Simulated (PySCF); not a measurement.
Two species compared at the same levels of theory.

First species: C7H11F.
SMILES: `C#CC(C)(C)CCF`

Second species: C₅H₅N.
SMILES: `CC#CC1=NC1`

Levels: PBE0/pcSseg-1 for dipole moment, HOMO energy, LUMO energy and HOMO–LUMO gap; GFN2-xTB for rotational constant A and rotational constant C. Geometries: GFN2-xTB. Each structure is a single optimised conformer of the isolated species, non-relativistic unless stated. Electronic properties by PySCF.

The conformers computed, where there is a choice (atom-mapped SMILES and torsion angles):
- `[CH:1]#[C:2][C:3]([CH3:4])([CH3:5])[CH2:6][CH2:7][F:8]`: C2–C3–C6–C7 -59°, C3–C6–C7–F8 172°

(1) Which of the two has the higher LUMO energy, and by how much?

(2) Which has the higher HOMO–LUMO gap?

(3) Which has the higher HOMO energy?

(4) Which has the higher rotational constant C?

(5) Which has the higher dipole moment?

(6) Which has the higher rotational constant A?

## Answers

(1) The first: 1.23 eV against -1.46 eV, a difference of 2.69 eV.

(2) The first: 9.12 eV against 5.77 eV, a difference of 3.35 eV.

(3) The second: -7.23 eV against -7.89 eV, a difference of 0.66 eV.

(4) The second: 1.494 GHz against 1.121 GHz, a difference of 0.373 GHz.

(5) The second: 3.81 D against 1.97 D, a difference of 1.84 D.

(6) The second: 22.867 GHz against 2.685 GHz, a difference of 20.182 GHz.

On the first: The dipole matches unit charges of opposite sign 0.41 Å apart (1 e·Å = 4.8032 D).

On the second: The dipole equals about 12.7 × 10⁻³⁰ C·m (1 D = 3.33564 × 10⁻³⁰ C·m).

Time and hardware: of two timed runs behind this (PBE0/pcSseg-1 NMR shielding; inputs of 11 to 19 atoms), the shorter needed 12 s of wall time and the longer 33 s, on one thread of Arm Neoverse V2 (where recorded). Some hosts were shared, so the times are rough.
